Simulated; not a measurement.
Values are calculated unless marked as measured or tabulated.
Sr4+, configuration [Ar] 3d10 4s2 4p4 (the NIST ground configuration). Code: a radial shooting solver on a logarithmic mesh with Libxc functionals. Model: Dirac Kohn-Sham, BLYP, spin-unpolarised, spherical densities, finite nucleus; open shells are shared between the two j in proportion to 2j + 1; Fermi nuclear charge, rms radius 4.224 fm.

Spin-orbit splittings of the eigenvalues, e(l+1/2) - e(l-1/2), with zeta = 2 splitting/(2l+1) and mean radii in bohr:

[
 {"shell": "2p", "occ.": "6", "splitting (eV)": "68.47", "zeta (eV)": "45.65", "<r> j=l-1/2": "0.1474", "<r> j=l+1/2": "0.1516"},
 {"shell": "3p", "occ.": "6", "splitting (eV)": "10.52", "zeta (eV)": "7.015", "<r> j=l-1/2": "0.4909", "<r> j=l+1/2": "0.5013"},
 {"shell": "3d", "occ.": "10", "splitting (eV)": "1.841", "zeta (eV)": "0.7366", "<r> j=l-1/2": "0.4945", "<r> j=l+1/2": "0.4981"},
 {"shell": "4p", "occ.": "4", "splitting (eV)": "1.409", "zeta (eV)": "0.9392", "<r> j=l-1/2": "1.428", "<r> j=l+1/2": "1.453"}
]

Run time: the calculation behind this needed 0.14 s of wall time on one thread (processor not recorded).
